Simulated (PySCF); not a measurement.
## Two-component Hartree-Fock for U⁷⁵⁺ (uranium, charge +75)

Start: [Ne] 3s2 3p5; 3p1/2 filled at m_j = -1/2, +1/2; 3p3/2 filled at m_j = -1/2, +1/2, +3/2. Calculated with PySCF 2.14 in an uncontracted even-tempered set (17 s from 29 bohr⁻², ratio 2.4; 15 p from 38 bohr⁻², ratio 2.4; 4 d from 130 bohr⁻², ratio 2.6; 4 f from 200 bohr⁻², ratio 2.6): generalised Hartree-Fock with the X2C-1e Hamiltonian and a Gaussian nucleus; one run each with spin-orbit coupling (SO) switched off, then screened by Boettger's factors.

| spinor shell | electrons | ε, spin-free (eV) | ε, screened SO (eV) | weight of nominal j (screened SO) | rms radius, screened SO (bohr) |
| --- | --- | --- | --- | --- | --- |
| 1s1/2 | 2 | -123023.4 | -122941.5 | 1.000 | 0.0153 |
| 2s1/2 | 2 | -28382.3 | -28355.1 | 1.000 | 0.0612 |
| 2p1/2 | 2 | -24741.3 | -27614.0 | 1.000 | 0.0512 |
| 3s1/2 | 2 | -11220.8 | -11211.9 | 1.000 | 0.149 |
| 3p1/2 | 2 | -10165.7 | -10921.6 | 1.000 | 0.140 |
| 3p3/2 | 3 | -10165.7 | -9885.7 | 1.000 | 0.156 |

Problem. Where does 2p3/2 lie, and what is the 2p spin-orbit splitting (screened SO)?

Solution. At -23712.6 eV, 3901.4 eV above 2p1/2.

| quantity | spin-free | screened SO |
| --- | --- | --- |
| E (hartree) | -20907.06854 | -20997.94023 |
| M_J | 3/2 | 3/2 |
| ⟨J²⟩ | 3.750 | 3.750 |
| ⟨L²⟩ | 2.000 | 2.127 |
| ⟨S²⟩ | 0.750 | 0.878 |

Each row is a mean over spinors that exchange with the open shell spreads.

Breit and QED terms are absent; they matter most for the inner s and p1/2 levels.

Densities and radii are taken from the X2C orbitals without a picture-change correction, which distorts them close to the nucleus.

Without spin-orbit coupling the j labels of p, d and f shells carry no meaning; the spin-free column gives the mean over the occupied spinors of each nl shell.
